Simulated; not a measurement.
Results of a calculation; reference values are marked as such.
All-electron atom: the francium ion Fr8+ in [Xe] 4f14 5d10 6s1.

Level of theory: scalar-relativistic Kohn-Sham, PBE, spin-polarised, spherical densities, finite nucleus; open shells are filled with parallel spins first (spin-orbit coupling, left out, can overturn this in heavy ions); Fermi nuclear charge, rms radius 5.6951 fm (a radial shooting solver on a logarithmic mesh with Libxc functionals).

Energy parts (eV):
| part | energy |
|---|---|
| total | -659431.54 |
| kinetic | 758572.81 |
| electron-nucleus | -1647880.04 |
| Hartree | 241428.07 |
| exchange-correlation | -11552.38 |

Orbitals (lengths in bohr, moments of r in powers of bohr; <r^-3> diverges for s and p1/2):
orbital  occ.  eigenvalue (eV)      <r^2>      <r>  <r^-3>   <1/r>
1s up       1        -101411.4  0.0003057  0.01480       -   111.3
1s down     1        -101411.3  0.0003057  0.01480       -   111.3
2s up       1        -18637.01   0.004600  0.06222       -   26.21
2s down     1        -18636.97   0.004600  0.06222       -   26.21
2p up       3        -15777.68   0.004005  0.05719   37590   22.50
2p down     3        -15777.65   0.004005  0.05719   37590   22.50
3s up       1        -4673.483    0.02949   0.1605       -   9.697
3s down     1        -4673.445    0.02949   0.1605       -   9.697
3p up       3        -3867.140    0.03102   0.1635    8921   8.639
3p down     3        -3867.102    0.03102   0.1635    8921   8.639
3d up       5        -3105.004    0.02575   0.1484    1039   8.065
3d down     5        -3104.969    0.02575   0.1484    1039   8.065
4s up       1        -1206.823     0.1383   0.3502       -   4.208
4s down     1        -1206.764     0.1383   0.3502       -   4.208
4p up       3        -942.7000     0.1596   0.3750    2272   3.748
4p down     3        -942.6333     0.1596   0.3750    2272   3.748
4d up       5        -655.9339     0.1762   0.3912   237.9   3.382
4d down     5        -655.8577     0.1762   0.3911   238.0   3.382
4f up       7        -344.6721     0.1857   0.3966   51.19   3.022
4f down     7        -344.5914     0.1857   0.3966   51.20   3.022
5s up       1        -320.6822     0.6254   0.7481       -   1.845
5s down     1        -320.5205     0.6247   0.7478       -   1.846
5p up       3        -242.2552     0.7960   0.8424   490.6   1.597
5p down     3        -242.0232     0.7937   0.8413   491.7   1.599
5d up       5        -155.0381      1.147    1.006   40.24   1.302
5d down     5        -154.5547      1.138    1.003   40.57   1.307
6s up       1        -117.0703      2.732    1.570       -  0.8378
6s down     0        -115.7799      2.729    1.569       -  0.8385

The highest occupied level is 6s up at -117.07 eV. Spin moment in Bohr magnetons: 1. The density falls to 0.001 e/bohr^3 at r = 2.68 bohr. Summed over all electrons, <r^2> = 26.31 bohr^2, which gives a Langevin (diamagnetic) susceptibility term of -20.8 x 10^-6 cm^3/mol. The spin density at the nucleus is 923.6 e/bohr^3 (1s 2.8, 2s 0.9, 3s 0.3, 4s -0.2, 5s -1.4, 6s 921.1). The electron density at the nucleus is 4.458e+06 e/bohr^3 (large components only).

Cost: the run behind this took 0.38 s of wall time on one thread (processor not recorded).
